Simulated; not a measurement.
Reactions of C2H5NOS, SMILES `NCC(O)=S`.

Computed with an electronic-structure code on PBE0-D4/def2-TZVP structures; ΔE is electronic, products minus reactants. CCSD(T)/CBS adds triple-zeta CCSD(T) − MP2 to the extrapolated MP2 energy (def2 sets, frozen cores). This one scheme is used for every species. One conformer a species, not always the lowest.

```csv
reaction,CCSD(T)/CBS(def2) (eV)
`NCC(O)=S` + `BC` → `BCC(O)=S` + CH₃NH₂,?
`NCC(O)=S` + `BNC` → `BN(C)CN` + `OC=S`,0.56
`NCC(O)=S` + CH₄ → `CCC(O)=S` + NH₃,-0.07
`NCC(O)=S` + `N[SiH3]` → `OC(=S)N[SiH3]` + CH₃NH₂,-0.40
`NCC(O)=S` + `O[SiH](O)F` → `NCO[SiH](O)F` + `OC=S`,0.74
```

(1) Fill in the missing values. (Estimate.)

Largest T1 diagnostic: 0.018, for `OC=S`.

## Answers

(1) Computed: `NCC(O)=S` + `BC` → `BCC(O)=S` + CH₃NH₂: +0.31 eV.

Wall-clock times of runs on species here: PBE0-D4/def2-TZVP vibrational analysis (8 runs), 1.7 to 54 s each. They ran on 2 to 4 threads of various AMD EPYC, Arm Neoverse and Intel Xeon processors (where recorded). Some shared hosts; development build.
